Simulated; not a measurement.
Total energies of `[CH3][Ge][O][SiH3]`.

```tsv
atom	x (Å)	y (Å)	z (Å)
C1	-0.3826	1.8425	-1.2699
Ge2	-1.1922	0.7808	0.1956
O3	0.1414	-0.4257	0.2527
Si4	0.4393	-1.7595	1.1582
H5	0.5991	2.2032	-0.9459
H6	-1.0007	2.6923	-1.5648
H7	-0.2192	1.1921	-2.1351
H8	1.7251	-1.5890	1.8839
H9	-0.6476	-1.9873	2.1524
H10	0.5375	-2.9493	0.2729
```

Total charge 0; spin multiplicity 1. Correlated methods include outer-core shells of Ge, which these sets cover unevenly. Scalar relativity is left out up to krypton. The geometry is a stationary point of PBE0-D4/def2-TZVP. It is one conformer, not always the lowest. Basis def2-TZVPP.

RPA on PBE orbitals: Hartree–Fock energy of these orbitals -2480.57029 Eh, correlation -1.27856 Eh (frozen core).

```
             functional  energy without D4 (Eh)  D4 term (kJ/mol)
            LDA (SPW92)             -2478.27395                 –
                    PBE             -2482.92978             -20.5
                 revPBE             -2483.27798             -59.1
                 B97M-V             -2483.05386                 –
                   PBE0             -2483.01888             -17.4
                  B3LYP             -2483.61799             -33.3
                r2SCANh             -2483.42263              -5.3
                r2SCAN0             -2483.39997              -5.9
HSE06 (plane-wave form)             -2483.00665             -16.3
                  BHLYP             -2483.46101             -27.4
              CAM-B3LYP             -2483.62194             -17.8
                LC-ωPBE             -2483.09906                 –
                ωB97M-V             -2483.35283                 –
               PBE-QIDH             -2482.59084                 –
```

(1) Give the same for BLYP, r2SCAN, ωB97X-V, B2PLYP. (Best estimate.)

B3LYP takes the VWN-RPA correlation (the form of Gaussian; ORCA's B3LYP/G). HSE06 is the plane-wave form, built on full-range PBE exchange. The double hybrids freeze the cores in their second-order part.

Results:

(1) Computed: 
```tsv
functional	energy without D4 (Eh)	D4 term (kJ/mol)
BLYP	-2483.56036	-44.7
r2SCAN	-2483.43875	-4.9
ωB97X-V	-2483.26550	–
B2PLYP	-2482.96605	–
```

LC-ωPBE has ω = 0.4 bohr⁻¹.

Wall times of runs on this molecule (10 atoms): LC-wPBE/def2-TZVPP single point, 5.5 s; PBE0-D4/def2-TZVPP single point, 6.5 s; B97M-V/def2-TZVPP single point, 12 s; wB97M-V/def2-TZVPP single point, 19 s; PBE0-D4/def2-TZVP relaxation, 70 s; PBE0-D4/def2-TZVP vibrational analysis, 7.9 min. They ran on 2 threads (processor not recorded). The program was a development build.
